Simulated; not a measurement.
The same molecule with X = Mg, Zn, Cd. PBE0-D4/def2-TZVP geometries, multiplicity 1. Each molecule was computed in one conformer, which needn't be the lowest.

Elements past krypton have def2 core potentials. Scalar relativity is left out up to krypton.

```json
{"X": "Mg", "molecule": "`C[S][Mg][OH]`", "mean X–O bond length / Å": "1.759", "mean X–S bond length / Å": "2.283", "size of the dipole moment (B3LYP/def2-TZVPP) / D": "1.31", "LUMO energy (ωB97M-V/def2-TZVPP) / eV": "0.17", "HOMO–LUMO gap (ωB97M-V/def2-TZVPP) / eV": "8.83"}
{"X": "Zn", "molecule": "`C[S][Zn][OH]`", "mean X–O bond length / Å": "1.775", "mean X–S bond length / Å": "2.148", "size of the dipole moment (B3LYP/def2-TZVPP) / D": "1.91", "LUMO energy (ωB97M-V/def2-TZVPP) / eV": "0.69", "HOMO–LUMO gap (ωB97M-V/def2-TZVPP) / eV": "9.73"}
```

Q: Give the row for X = Cd, `C[S][Cd][OH]`. (Best estimate.)

A: the program gave:
```csv
X,molecule,mean X–O bond length / Å,mean X–S bond length / Å,size of the dipole moment (B3LYP/def2-TZVPP) / D,LUMO energy (ωB97M-V/def2-TZVPP) / eV,HOMO–LUMO gap (ωB97M-V/def2-TZVPP) / eV
Cd,`C[S][Cd][OH]`,1.971,2.318,1.94,0.38,9.29
```

From Mg to Cd the mean X–O bond length rises at each step, by 0.212 Å in all; the mean X–S bond length isn't monotonic: highest at Cd, lowest at Zn; the LUMO energy (ωB97M-V/def2-TZVPP) isn't monotonic: highest at Zn, lowest at Mg; the HOMO–LUMO gap (ωB97M-V/def2-TZVPP) isn't monotonic: highest at Zn, lowest at Mg. Bonds lengthen as the atom grows down the group. Dipoles are sizes alone, and their direction can turn along the series.

B3LYP here is the variant with VWN-RPA as its local correlation; programs differ in this.

Positive LUMOs are unbound, so they and the gaps depend on the basis.

Wall-clock times of runs on species here (8 atoms): PBE0-D4/def2-TZVPP single point (3 runs), 1.9 to 2.8 s each; wB97M-V/def2-TZVPP single point (3 runs), 6 to 13 s each; B97M-V/def2-TZVPP single point (2 runs), 7.5 to 11 s each; PBE0-D4/def2-TZVP relaxation (3 runs), 30 to 61 s each; PBE0-D4/def2-TZVP vibrational analysis (2 runs), 72 to 98 s each. They ran on 2 to 4 threads of Arm Neoverse V2 or Intel Xeon Platinum 8488C (where recorded). Some hosts were shared with other jobs. The program was a development build.
